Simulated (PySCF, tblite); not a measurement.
Isomers of C7H6N2. Method: GFN2-xTB as coded in tblite; computed harmonic values from a numerical Hessian at the method's own geometry, unscaled. Errors from tens to a few hundred cm⁻¹ against measured bands are possible. One conformer each.

Electronic energies: PBE0/pcSseg-1 single points on the GFN2-xTB geometries (PySCF, gas phase).

```json
{"SMILES": "C#C/C(C#N)=N\\C1CC1", "electronic energy, lowest = 0 (kJ/mol)": "392.6"}
{"SMILES": "c1ccn2ccnc2c1", "electronic energy, lowest = 0 (kJ/mol)": "0.0"}
{"SMILES": "C=N[C@@H]1C=CC(C#N)=C1", "electronic energy, lowest = 0 (kJ/mol)": "241.4"}
```

**Question.** How do GFN2-xTB zero-point energies change the relative energies?

**Answer.** 
```json
{"SMILES": "c1ccn2ccnc2c1", "ZPE (kJ/mol)": "300.3", "of it from modes above 1550 cm⁻¹": "122.0", "electronic (kJ/mol)": "0.0", "with ZPE, lowest = 0 (kJ/mol)": "0.0", "lowest mode (cm⁻¹)": "200", "rings": "2"}
{"SMILES": "C=N[C@@H]1C=CC(C#N)=C1", "ZPE (kJ/mol)": "286.9", "of it from modes above 1550 cm⁻¹": "153.1", "electronic (kJ/mol)": "241.4", "with ZPE, lowest = 0 (kJ/mol)": "227.9", "lowest mode (cm⁻¹)": "56", "rings": "1"}
{"SMILES": "C#C/C(C#N)=N\\C1CC1", "ZPE (kJ/mol)": "284.0", "of it from modes above 1550 cm⁻¹": "149.3", "electronic (kJ/mol)": "392.6", "with ZPE, lowest = 0 (kJ/mol)": "376.2", "lowest mode (cm⁻¹)": "69", "rings": "1"}
```

The zero-point energies span 16.3 kJ/mol, from `C#C/C(C#N)=N\C1CC1` to `c1ccn2ccnc2c1`. The order is unchanged.

**Question.** And how do the electronic energies of GFN2-xTB itself compare?

**Answer.** `c1ccn2ccnc2c1` 0.0; `C=N[C@@H]1C=CC(C#N)=C1` 326.2; `C#C/C(C#N)=N\C1CC1` 438.5 kJ/mol, lowest = 0. Against the energies above, taken from the same isomer `c1ccn2ccnc2c1`, the largest difference is 84.8 kJ/mol.

**Question.** What do entropy and thermal enthalpy add at 298.15 K and 1 bar (rigid rotor, harmonic oscillator, one conformer each)?

**Answer.** 
```
                SMILES  point group  symmetry number  S (J/(mol K))  H − H(0) (kJ/mol)  ZPE + H − H(0) − TS (kJ/mol)
         c1ccn2ccnc2c1           Cs                1          329.1              18.69                         220.9
C=N[C@@H]1C=CC(C#N)=C1           C1                1          374.1              23.95                         199.3
    C#C/C(C#N)=N\C1CC1           Cs                1          395.3              26.58                         192.7
```

Wall times with 15 atoms in the input, where recorded: PBE0/pcSseg-1 NMR shielding in PySCF (3 runs), 22 to 58 s each. They ran on one thread of Arm Neoverse N1 (where recorded). Each time covers all that its run computed. Some hosts were shared with other jobs, which can slow a run.
